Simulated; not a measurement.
`[F][Sn][N]([SiH3])[SiH3]` + `C[SiH]1N=C1N` → `[NH2][Sn][N]([SiH3])[SiH3]` + `C[SiH]1N=C1F`  (redistribution)

Isolated molecules relaxed with PBE0-D4/def2-TZVP; ΔE leaves out vibrations. CCSD(T)/CBS is the MP2 limit (def2-TZVPP, def2-QZVPP) plus CCSD(T) − MP2 in def2-TZVPP, frozen cores. DFT in def2-TZVPP. def2 core potentials past Kr. For Sn outer-core shells are correlated without core-valence functions, which leaves a few kJ/mol of doubt a bond. One conformer a species, not always the lowest.

`[F][Sn][N]([SiH3])[SiH3]`:

```xyz
11

F    -0.648   -1.728    2.439
Sn   -1.907   -1.088    1.090
N    -0.400   -0.137    0.089
Si   -0.768    0.739   -1.355
Si    1.244   -0.198    0.673
H    -0.446    2.186   -1.239
H    -0.055    0.199   -2.543
H    -2.238    0.602   -1.587
H     1.771   -1.585    0.702
H     1.379    0.416    2.017
H     2.069    0.594   -0.286
```

`C[SiH]1N=C1N`:

Z-matrix (Å, degrees):
```
C
Si 1 1.857
H 1 1.094 2 110.1
H 1 1.093 2 111.1 3 119.3
H 1 1.091 2 110.5 3 -119.9
N 2 1.761 1 121.2 3 86.3
C 2 1.776 1 124.3 3 137.8
H 2 1.483 1 112.4 3 -62.5
N 7 1.339 2 161.6 1 73.8
H 9 1.009 7 118.9 2 178.2
H 9 1.002 7 120.3 2 15.6
```

`[NH2][Sn][N]([SiH3])[SiH3]`:

```xyz
13

N     0.958   -1.346   -2.125
Sn    0.986    0.633   -1.748
N     0.003    0.505    0.082
Si   -0.379    1.985    0.884
Si   -0.396   -0.988    0.850
H     0.492   -2.073   -1.601
H     1.383   -1.723   -2.958
H     0.257    2.085    2.227
H    -1.846    2.167    1.072
H     0.127    3.106    0.040
H     0.815   -1.758    1.247
H    -1.199   -1.871   -0.045
H    -1.202   -0.719    2.074
```

`C[SiH]1N=C1F`:

Z-matrix (Å, degrees):
```
C
Si 1 1.849
H 1 1.094 2 110.0
H 1 1.091 2 110.8 3 -120.3
H 1 1.093 2 110.7 3 118.9
N 2 1.799 1 120.3 3 86.4
C 2 1.768 1 124.4 3 135.7
H 2 1.480 1 113.5 3 -60.0
F 7 1.318 2 161.4 1 80.0
```

```csv
level,ΔE (kJ/mol)
ωB97X-V,127.2
PBE,129.6
```

**Question.** What does CCSD(T)/CBS give? (An estimate is asked.)

**Answer.** Computed: +125.6 kJ/mol. The listed levels differ from it by 1.6, 4.0 kJ/mol.

Largest T1 diagnostic among the species: 0.016.

In def2-TZVPP, CCSD(T) changes the Hartree–Fock value by −12.0 kJ/mol (the triples alone add −1.8 kJ/mol) and MP2 changes it by −4.9 kJ/mol.

CCSD(T)/CBS has its own doubt, a few kJ/mol and more with outer-core shells, so smaller differences from it don't rank the levels.

Wall times of runs on species here (9 to 13 atoms): PBE0-D4/def2-TZVPP single point (4 runs), 2.7 to 6 s each; wB97X-V/def2-TZVPP single point (4 runs), 7 to 14 s each; MP2/def2-QZVPP single point (4 runs), 20 to 38 s each; PBE0-D4/def2-TZVP relaxation (4 runs), 23 to 55 s each; PBE0-D4/def2-TZVP vibrational analysis (3 runs), 2.8 to 4.2 min each; CCSD(T)/def2-TZVPP single point (4 runs), 2.1 to 8.4 min each. They ran on 2 to 4 threads of Arm Neoverse V1 or Intel Xeon 6975P-C. The hosts were shared, so the times are rough. The program was a development build.
